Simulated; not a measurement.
Molecule: sum formula H$_{4}$B$_{2}$O, net charge 0, singlet state. SMILES: BOB

Atoms: O1, B2, H3, H4, B5, H6, H7. Bonds: O1-B2, O1-B5, B2-H3, B2-H4, B5-H6, B5-H7.

Optimised bond lengths (Å) and angles (degrees) at several levels: SVWN5/def2-TZVP with the program; PBE/def2-TZVP with the program; MP2/def2-TZVP with the program.

```json
[
 {"coordinate": "O1-B2", "SVWN5/def2-TZVP": "[?]", "PBE/def2-TZVP": "1.340", "MP2/def2-TZVP": "1.342"},
 {"coordinate": "B2-H3", "SVWN5/def2-TZVP": "[?]", "PBE/def2-TZVP": "1.203", "MP2/def2-TZVP": "1.193"},
 {"coordinate": "B2-O1-B5", "SVWN5/def2-TZVP": "180.0", "PBE/def2-TZVP": "180.0", "MP2/def2-TZVP": "180.0"},
 {"coordinate": "O1-B2-H3", "SVWN5/def2-TZVP": "[?]", "PBE/def2-TZVP": "118.3", "MP2/def2-TZVP": "118.3"}
]
```

Question: Some entries are withheld; supply them.

Answer: 
- O1-B2, SVWN5/def2-TZVP: 1.325
- B2-H3, SVWN5/def2-TZVP: 1.206
- O1-B2-H3, SVWN5/def2-TZVP: 118.1
